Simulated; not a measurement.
Species: the actinium anion Ac-. Configuration: [Rn] 6d2 7s2. Method: scalar-relativistic Kohn-Sham, PBE, spin-polarised, spherical densities, finite nucleus; open shells are filled with parallel spins first (spin-orbit coupling, left out, can overturn this in heavy ions); Fermi nuclear charge, rms radius 5.6697 fm; hard spherical wall at 3.5 bohr; computed with a radial shooting solver on a logarithmic mesh with Libxc functionals.

Unscreened Slater integrals over Kohn-Sham orbitals (hartree). They are taken over the spin-up orbitals. Empty in this configuration: 7p.

integral      value
F0(7s,7s)   0.40740
F0(7s,6d)   0.40960
G2(7s,6d)   0.12302
F0(7s,6p)   0.43148
G1(7s,6p)  0.072645
F0(7s,6s)   0.45523
G0(7s,6s)  0.044806
F0(7s,7p)   0.41177
G1(7s,7p)   0.23967
F0(6d,6d)   0.41936
F2(6d,6d)   0.24724
F4(6d,6d)   0.17825
F0(6d,6p)   0.44130
F2(6d,6p)   0.24583
G1(6d,6p)   0.27750
G3(6d,6p)   0.18583
F0(6d,6s)   0.46096
G2(6d,6s)   0.16098
F0(6d,7p)   0.41326
F2(6d,7p)   0.20793
G1(6d,7p)  0.072315
G3(6d,7p)  0.077264
F0(6p,6p)   0.47419
F2(6p,6p)   0.27078
F0(6p,6s)   0.50465
G1(6p,6s)   0.32819
F0(6p,7p)   0.43881
F2(6p,7p)   0.21393
G0(6p,7p)  0.044273
G2(6p,7p)  0.073670
F0(6s,6s)   0.54875
F0(6s,7p)   0.46639
G1(6s,7p)  0.096757
F0(7p,7p)   0.41814
F2(7p,7p)   0.20670

Derived for the open shells (J is the average intra-shell exchange parameter used in DFT+U). 6d: Racah B = F2/49 - 5 F4/441 = 0.003025 hartree, C = 35 F4/441 = 0.01415 hartree, C/B = 4.68, F4/F2 = 0.721, J = (F2 + F4)/14 = 0.03039 hartree.

The run behind this took 0.32 s (wall time) on one thread (processor not recorded).
